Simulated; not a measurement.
Species: Lu II. Configuration: [Xe] 4f14 6s2. All-electron calculation, Dirac Kohn-Sham, revPBE, spin-unpolarised, spherical densities, finite nucleus; Fermi nuclear charge, rms radius 5.37 fm. Program: a radial shooting solver on a logarithmic mesh with Libxc functionals.

Normalised radial functions P(r) = r R(r) (large component), r in bohr:

r,4f7/2
0.00096,0.0000
0.001301,0.0000
0.001763,0.0000
0.002409,0.0000
0.003265,0.0000
0.004425,0.0000
0.005997,0.0000
0.008127,0.0000
0.01101,0.0001
0.01493,0.0002
0.02023,0.0007
0.02764,0.0023
0.03746,0.0065
0.05076,0.0176
0.0688,0.0451
0.09324,0.1065
0.1264,0.2282
0.1713,0.4340
0.2321,0.7164
0.3171,1.0107
0.4297,1.1768
0.5824,1.1364
0.7893,0.9245
1.07,0.6473
1.45,0.3923
1.965,0.2030
2.663,0.0880
3.638,0.0298
4.93,0.0073
6.682,0.0011
9.056,0.0001

4f7/2: eigenvalue -17.723 eV, 0 radial nodes, <r> = 0.729 bohr, 90 % of the charge inside 1.26 bohr.

Cost: the run behind this took 0.15 s of wall time on one thread of Arm Neoverse V2. The host was shared with other jobs, which can slow a run.
